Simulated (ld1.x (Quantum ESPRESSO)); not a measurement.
## Plane-wave convergence, RRKJ potential for Pm (Z = 61)

```
Element                 : Pm
Generator               : ld1.x (Quantum ESPRESSO) 7.5
Type                    : norm-conserving RRKJ (Kleinman–Bylander form)
Functional              : LDA (PZ)
Relativity              : fully relativistic
Frozen core             : [Xe]
Valence charge          : 7
Reference configuration : 4f5 5d1 6s1 6p0
Partial waves           : 6p (bound, empty): rc 4.05 bohr; 5d (bound): rc 3.65 bohr; 4f (bound): rc 1.20 bohr; 6s (bound): rc 3.10 bohr
Local potential         : the s channel
Core correction         : a·sin(br)/r model core inside 0.75 bohr
rho0                    : 0.02
```

Open shells are filled in proportion to 2j + 1 (rel_dist='average').

The pseudo-atom Hamiltonian at the reference potential is diagonalised in spherical Bessel functions j_l(qr) that vanish at 20 bohr, with q² up to the cutoff. All-electron valence levels (Ry): 6p1/2 -0.0899, 6p3/2 -0.0780, 5d3/2 -0.1053, 5d5/2 -0.0944, 4f5/2 -0.1139, 4f7/2 -0.0794, 6s -0.2436.

How do the lowest levels (Ry) of each channel move with the cutoff, and are there ghosts?

| cutoff (Ry) | p1/2 #1 | p3/2 #1 | p3/2 #2 | d3/2 #1 | d3/2 #2 | d5/2 #1 | d5/2 #2 | f5/2 #1 | f7/2 #1 | f7/2 #2 | s #1 | s #2 | Σ f·Δε (mRy) |
| --- | --- | --- | --- | --- | --- | --- | --- | --- | --- | --- | --- | --- | --- |
| 8 | -0.0898 | -0.0779 | 0.0471 | -0.0985 | 0.0445 | -0.0888 | 0.0459 | 0.0863 | 0.0863 | 0.1973 | -0.2432 | -0.0005 | 908.8 |
| 15 | -0.0898 | -0.0779 | 0.0471 | -0.1053 | 0.0438 | -0.0944 | 0.0452 | 0.0863 | 0.0863 | 0.1973 | -0.2435 | -0.0006 | 902.4 |
| 21 | -0.0898 | -0.0779 | 0.0471 | -0.1053 | 0.0438 | -0.0944 | 0.0452 | 0.0863 | 0.0863 | 0.1973 | -0.2436 | -0.0006 | 902.4 |
| 35 | -0.0898 | -0.0779 | 0.0471 | -0.1053 | 0.0438 | -0.0944 | 0.0452 | 0.0863 | 0.0863 | 0.1973 | -0.2436 | -0.0006 | 902.3 |
| 45 | -0.0898 | -0.0779 | 0.0471 | -0.1053 | 0.0438 | -0.0944 | 0.0452 | 0.0863 | 0.0863 | 0.1973 | -0.2436 | -0.0006 | 902.3 |
| 60 | -0.0898 | -0.0779 | 0.0471 | -0.1053 | 0.0438 | -0.0944 | 0.0452 | 0.0863 | 0.0863 | 0.1972 | -0.2436 | -0.0006 | 902.3 |
| 90 | -0.0898 | -0.0779 | 0.0471 | -0.1053 | 0.0438 | -0.0944 | 0.0452 | 0.0862 | 0.0862 | 0.1964 | -0.2436 | -0.0006 | 902.0 |
| 110 | -0.0898 | -0.0779 | 0.0471 | -0.1053 | 0.0438 | -0.0944 | 0.0452 | 0.0115 | 0.0400 | 0.0872 | -0.2436 | -0.0006 | 610.0 |
| 160 | -0.0898 | -0.0779 | 0.0471 | -0.1053 | 0.0438 | -0.0944 | 0.0452 | -0.1126 | -0.0782 | 0.0865 | -0.2436 | -0.0006 | 6.2 |
| 200 | -0.0898 | -0.0779 | 0.0471 | -0.1053 | 0.0438 | -0.0944 | 0.0452 | -0.1136 | -0.0791 | 0.0865 | -0.2436 | -0.0006 | 1.6 |
| 300 | -0.0898 | -0.0779 | 0.0471 | -0.1053 | 0.0438 | -0.0944 | 0.0452 | -0.1139 | -0.0794 | 0.0865 | -0.2436 | -0.0006 | 0.1 |
| 400 | -0.0898 | -0.0779 | 0.0471 | -0.1053 | 0.0438 | -0.0944 | 0.0452 | -0.1139 | -0.0794 | 0.0865 | -0.2436 | -0.0006 | 0.0 |

Result: no extra level below or beside the all-electron valence levels (p1/2, p3/2, d3/2, d5/2, f5/2, f7/2, s tested); 10 mRy is reached at 160 Ry and 1 mRy at 230 Ry.

No test is counted, since the test run did not reproduce the reference configuration.

The run behind this took 5.4 s of wall time on one thread (processor not recorded).
